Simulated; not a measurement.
```yaml
crystal:
  periodic: [false, false, false]
  atoms:
    - {symbol: Ti, position_ang: [1.435893, -0.067381, -2.155753]}
    - {symbol: O, position_ang: [0.835580, -0.032144, -0.517492]}
    - {symbol: C, position_ang: [-0.193961, 0.010933, 0.482788]}
    - {symbol: C, position_ang: [-1.089412, -1.206854, 0.267606]}
    - {symbol: C, position_ang: [0.505549, -0.036430, 1.838203]}
    - {symbol: C, position_ang: [-0.961059, 1.316509, 0.288540]}
    - {symbol: H, position_ang: [-1.896609, -1.229224, 1.016159]}
    - {symbol: H, position_ang: [-1.544482, -1.179908, -0.734914]}
    - {symbol: H, position_ang: [-0.503583, -2.134290, 0.357175]}
    - {symbol: H, position_ang: [1.093037, -0.961767, 1.934684]}
    - {symbol: H, position_ang: [-0.234737, -0.003776, 2.652558]}
    - {symbol: H, position_ang: [1.186677, 0.820684, 1.948244]}
    - {symbol: H, position_ang: [-1.404224, 1.357362, -0.718800]}
    - {symbol: H, position_ang: [-0.286711, 2.178620, 0.405003]}
    - {symbol: H, position_ang: [-1.770164, 1.402773, 1.030369]}
    - {symbol: F, position_ang: [3.187640, -0.047633, -2.146699]}
    - {symbol: F, position_ang: [0.804292, 1.327047, -3.007812]}
    - {symbol: F, position_ang: [0.836295, -1.514519, -2.939871]}
basis:
  gaussian: {orbitals: def2-TZVPD}
total_charge: -1
magnetization: {spin_polarized: true, initial_magnetization: 1}
hamiltonian: {xc: pbe0, dispersion: d4}
scf: {omitted_lower_state_checks: [starts]}
output: {orbitals: {seedname: orbitals}}
```

```sh
$ dft run in.yaml --threads 4 --pin off --events-out ev --progress --plain --max-ram 4787MiB
```

Task: Does this run fit into the memory that it is given?

Result: No. It has 437 basis functions, and the program plans for 6 GiB where 5 GiB are given.

Timing: the PBE0-D4/def2-TZVPD single point behind this (18 atoms in its input) lasted 11 s of wall time on 4 threads of Arm Neoverse V1. The host was shared, and the program was a development build.
